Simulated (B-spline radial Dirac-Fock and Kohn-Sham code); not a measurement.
# Binding energies of Ds at several levels of theory

System: the Ds atom in the configuration [Rn] 5f14 6d8 7s1 7p1 (an excited configuration).

The density-functional columns are spherical, spin-unpolarised Dirac-Kohn-Sham results without Breit or QED terms: −ε is minus the orbital energy of the initial state and ΔSCF the difference of two total energies. The reference in the last column comes from Dirac-Fock energy differences between relaxed states, corrected for Breit and QED terms. All numbers are from a radial B-spline solver, in eV; a selection of levels is shown. For the 1s level of heavy atoms much of the gap between ΔSCF and the reference is the Breit and QED part, -1414.3 eV here; for other levels the error of the functional can be larger.

| level | LDA −ε | LDA ΔSCF | Dirac-Fock |
| --- | --- | --- | --- |
| K (1s) | 182066.1 | 183138.4 | 181690.8 |
| L1 (2s) | 36658.5 | 36869.2 | 36825.2 |
| L2 (2p1/2) | 35711.3 | 36000.3 | 35750.5 |
| L3 (2p3/2) | 25937.7 | 26126.2 | 26095.1 |
| M1 (3s) | 9765.2 | 9826.7 | 9902.8 |
| M2 (3p1/2) | 9298.2 | 9366.8 | 9397.9 |
| M3 (3p3/2) | 6946.0 | 6998.4 | 7057.8 |
| M4 (3d3/2) | 6205.0 | 6269.8 | 6289.7 |
| M5 (3d5/2) | 5793.3 | 5853.5 | 5883.9 |
| N1 (4s) | 2754.1 | 2779.2 | 2839.2 |
| N2 (4p1/2) | 2526.1 | 2551.8 | 2596.4 |
| N3 (4p3/2) | 1861.0 | 1882.3 | 1930.2 |
| N4 (4d3/2) | 1503.1 | 1525.2 | 1555.5 |
| N5 (4d5/2) | 1393.5 | 1414.6 | 1445.5 |
| N6 (4f5/2) | 922.9 | 946.1 | 952.1 |
| N7 (4f7/2) | 890.9 | 913.6 | 920.9 |
| O1 (5s) | 698.1 | 710.1 | 734.9 |
| O2 (5p1/2) | 597.1 | 608.9 | 627.0 |
| O3 (5p3/2) | 408.8 | 419.1 | 442.3 |
| O6 (5f5/2) | 61.84 | 70.14 | 68.79 |
| O7 (5f7/2) | 56.47 | 64.62 | 63.51 |
| P2 (6p1/2) | 86.03 | 92.48 | 94.82 |
| P3 (6p3/2) | 49.16 | 54.79 | 57.29 |
| P4,5 (6d) | 9.01 | 13.57 | 11.75 |
| Q1 (7s) | 10.44 | 14.16 | 12.71 |
| Q2,3 (7p) | 2.61 | 5.12 | 4.18 |

Values without a named source are computed, but for edge energies of neutral atoms, which are taken from tables.
